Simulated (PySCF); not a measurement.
**Ac(CH3)3: one run**

Ac(CH3)3 (singlet). PySCF 2.14.0, RKS PBE0, Ac Stuttgart RSC 1997 with ECP60, C def2-SVP, H def2-SVP; non-relativistic Hamiltonian with scalar-relativistic core potentials where named; density fitting; no spin-orbit coupling. Purpose: singlet excitations, Tamm-Dancoff PBE0.

```python
mol = gto.M(atom='''
Ac     0.00000     0.00000    -1.20566
C      2.22571     0.00619     0.03944
H      3.10096     0.30695    -0.58467
H      2.19896     0.70630     0.90668
H      2.45597    -1.00466     0.45095
C     -1.11822     1.92442     0.03944
H     -1.81631     2.53203    -0.58467
H     -1.71115     1.55120     0.90668
H     -0.35793     2.62926     0.45095
C     -1.10749    -1.93062     0.03944
H     -1.28465    -2.83898    -0.58467
H     -0.48781    -2.25750     0.90668
H     -2.09805    -1.62461     0.45095''',
    basis={'Ac': 'Stuttgart RSC 1997', 'C': 'def2-SVP', 'H': 'def2-SVP'},
    ecp={'Ac': 'Stuttgart RSC 1997'},
    charge=0, spin=0)
mf = dft.RKS(mol, xc='PBE0')
mf.grids.atom_grid = (50, 194)  # f atoms: unpruned, at least (60, 302)
mf = mf.density_fit()  # fitting sets: Ac AutoAux, C def2-universal-JKFIT, H def2-universal-JKFIT
mf.conv_tol = 1e-08; mf.max_cycle = 55
mf.kernel(dm0)  # dm0: converged density of the relaxed state
td = mf.TDA(); td.nstates = 8; td.kernel()
```

Run from Python with OMP_NUM_THREADS=4; the lines above give its settings. Where DIIS fails, smearing, a level shift and second-order steps follow.
It took 2.1 min on 4 threads of Arm Neoverse V1, on a shared host, from an already converged density.

(1) Where do the frontier levels lie, over both spins?

(2) What does the SCF print?

(3) What are the Mulliken charges and spins?

(4) Which singlet excitations follow (Tamm-Dancoff, 8 states)?

The geometry was relaxed with PBE (Ac Stuttgart RSC 1997 with ECP60, C def2-SVP, H def2-SVP).

Answers

(1) HOMO -5.89 eV, LUMO -1.49 eV. 

(2) 
```
init E= -495.047788054302
cycle= 1 E= -495.050921452497  delta_E= -0.00313  |g|= 0.0307  |ddm|= 0.477
cycle= 2 E= -495.050791540971  delta_E= 0.00013  |g|= 0.0404  |ddm|= 0.166
cycle= 3 E= -495.051238302405  delta_E= -0.000447  |g|= 0.00476  |ddm|= 0.0738
cycle= 4 E= -495.051244346588  delta_E= -6.04e-06  |g|= 0.0013  |ddm|= 0.0148
cycle= 5 E= -495.051244801441  delta_E= -4.55e-07  |g|= 0.000301  |ddm|= 0.00777
cycle= 6 E= -495.051244829889  delta_E= -2.84e-08  |g|= 5.57e-05  |ddm|= 0.00192
cycle= 7 E= -495.051244830752  delta_E= -8.63e-10  |g|= 1.32e-05  |ddm|= 0.000261
Extra cycle  E= -495.05124483078  delta_E= -2.77e-11  |g|= 1.26e-05  |ddm|= 7.48e-05
converged SCF energy = -495.05124483078
```

(3) 
```csv
atom,charge (e),spin (e)
Ac1,0.881,0.000
C2,-0.544,0.000
H3,0.069,0.000
H4,0.094,0.000
H5,0.088,0.000
C6,-0.544,0.000
H7,0.069,0.000
H8,0.094,0.000
H9,0.088,0.000
C10,-0.544,0.000
H11,0.069,0.000
H12,0.094,0.000
H13,0.088,0.000
```

(4) 
| state | eV | oscillator strength |
| --- | --- | --- |
| 1 | 3.44 | 0.0358 |
| 2 | 3.44 | 0.0358 |
| 3 | 3.70 | 0.0703 |
| 4 | 4.36 | 0.0123 |
| 5 | 4.36 | 0.0123 |
| 6 | 4.40 | 0.0000 |
| 7 | 4.50 | 0.0378 |
| 8 | 4.63 | 0.0012 |
Functionals without range separation put charge-transfer states too low; the basis has no diffuse functions.
